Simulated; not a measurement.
Reactions of CH₅FN₂SSi (`N=C(F)S[SiH2]N`).

Computed with an electronic-structure code on PBE0-D4/def2-TZVP structures; ΔE is electronic, products minus reactants. CCSD(T)/CBS adds triple-zeta CCSD(T) − MP2 to the extrapolated MP2 energy (def2 sets, frozen cores). This one scheme is used for every species. DFT in def2-TZVPP. One conformer a species, not always the lowest.

```csv
reaction,r2SCAN-D4 (kJ/mol),B2PLYP (kJ/mol),CCSD(T)/CBS(def2) (kJ/mol)
`N=C(F)S[SiH2]N` + `NC[SiH3]` → `N[SiH2]C(N)[SiH3]` + `N=C(F)S`,70,73,69
`N=C(F)S[SiH2]N` + H–F → `N[SiH2]F` + `N=C(F)S`,-90,-97,-86
`N=C(F)S[SiH2]N` + `N[SiH](O)F` → `N[SiH2]O[SiH](N)F` + `N=C(F)S`,-56,-61,-59
`N=C(F)S[SiH2]N` + CH₃NH₂ → `CN[SiH2]N` + `N=C(F)S`,7,3,5
`N=C(F)S[SiH2]N` + `BO` → `BO[SiH2]N` + `N=C(F)S`,-33,-40,-36
`N=C(F)S[SiH2]N` + CH₃OH → `N=C(F)CO` + `N[SiH2]S`,-23,-26,-29
`N=C(F)S[SiH2]N` + `CCN` → `CC(N)[SiH2]N` + `N=C(F)S`,82,83,79
```

Largest T1 diagnostic: 0.014, for `N=C(F)S`.

Wall-clock times of runs on species here: PBE0-D4/def2-TZVP vibrational analysis (14 runs), 1.2 s to 6.3 min each. They ran on 2 to 4 threads of various AMD EPYC and Arm Neoverse processors (where recorded). Some shared hosts; development build.
